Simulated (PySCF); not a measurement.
Species: cyclo-(F2SnNMe)2, C2H6F4N2Sn2.
Structure used (PBE0-D3(BJ)/def2-SVP), in Å, numbered top down from 1:
```xyz
16
C2H6F4N2Sn2 angstrom
Sn     1.3867   -0.0449    0.5502
F      2.4748    1.4932    0.9493
F      2.5857   -1.4609    1.0525
N     -0.5027   -0.1274    1.2740
C     -1.0322   -0.0275    2.6157
Sn    -1.3890    0.0035   -0.5420
F     -2.6251   -1.3639   -1.0882
F     -2.4471    1.5726   -0.8966
N      0.4976   -0.1111   -1.2678
C      1.0287    0.0097   -2.6071
H     -0.3744   -0.5429    3.3339
H     -2.0133   -0.5241    2.6856
H     -1.1573    1.0139    2.9611
H      1.9914   -0.5193   -2.6940
H      1.1902    1.0557   -2.9221
H      0.3517   -0.4605   -3.3382
```

Method: PySCF 2.14.0, density-fitted response routines, TDDFT B3LYP/def2-SVPD, vertical, gas phase, core orbitals frozen in the response, def2 core potentials past Kr. Spin–orbit coupling is left out.

Computed states:

```csv
state,E (eV),f
S1,2.70,0.0005
S2,3.72,0.021
S3,4.03,0.0000
S4,4.35,0.0000
S5,5.03,0.0018
S6,5.31,0.0002
S7,5.87,0.215
S8,5.96,0.019
S9,6.22,0.0010
S10,6.48,0.0001
```

Each state is given a Gaussian of 0.3 eV full width at half maximum, with ε(max) = 2.175×10⁸ f / Δν̃ (Δν̃ the width in cm⁻¹). The width is an assumption, not a result. The curve ends short of the highest state used, and states not computed would add to its high-energy end.

Task: Give the broadened spectrum and its maxima.

Result: 
| E (eV) | ε (L mol⁻¹ cm⁻¹) |
| --- | --- |
| 2.25 | 0 |
| 2.38 | 2 |
| 2.50 | 12 |
| 2.63 | 38 |
| 2.75 | 41 |
| 2.88 | 17 |
| 3.00 | 3 |
| 3.13 | 0 |
| 3.25 | 2 |
| 3.38 | 57 |
| 3.50 | 441 |
| 3.63 | 1478 |
| 3.76 | 1747 |
| 3.88 | 809 |
| 4.01 | 129 |
| 4.13 | 10 |
| 4.26 | 1 |
| 4.38 | 1 |
| 4.51 | 0 |
| 4.63 | 1 |
| 4.76 | 16 |
| 4.88 | 77 |
| 5.01 | 158 |
| 5.13 | 127 |
| 5.26 | 49 |
| 5.38 | 31 |
| 5.51 | 390 |
| 5.63 | 3492 |
| 5.76 | 14104 |
| 5.88 | 20643 |

Maxima: 459 nm (2.70 eV), ε about 44, made up of S1 (100%); 334 nm (3.72 eV), ε about 1900, made up of S2 (100%); 246 nm (5.04 eV), ε about 160, made up of S5 (99%); 211 nm (5.87 eV), ε about 21000, made up of S7 (94%) (ε in L mol⁻¹ cm⁻¹; maxima over ε = 5, shares over 10%).

Task: Coming from long wavelengths, where does ε first pass 100 L mol⁻¹ cm⁻¹?

Result: At about 364 nm (3.41 eV), 0.71 eV above S1.

Task: Does any computed singlet lie in the visible range?

Result: S1 lies in the visible range (380 to 750 nm), at 459 nm, dark in the vertical dipole picture (f under 0.0005); light of that wavelength is blue, and its complementary colour is yellow; a Tamm–Dancoff triplet lies at 513 nm, without intensity as long as spin–orbit coupling is left out.

Task: What would ε be at 5.87 eV, the highest of these maxima, with half the width (0.15 eV)?

Result: About 40000 L mol⁻¹ cm⁻¹ against 20700, a factor of about 1.9; a lone state at its own centre would give exactly 2.

The vertical ionisation energy (ΔSCF) is 9.15 eV, 2.67 eV above S10.

One conformer stands for the species.

Cost: the TDDFT B3LYP/def2-SVPD run behind this (16 atoms in its input) took 6.6 min (wall time) on one thread of Arm Neoverse V1, with a peak memory of 1.6 GiB. The host was shared, so the time is rough.
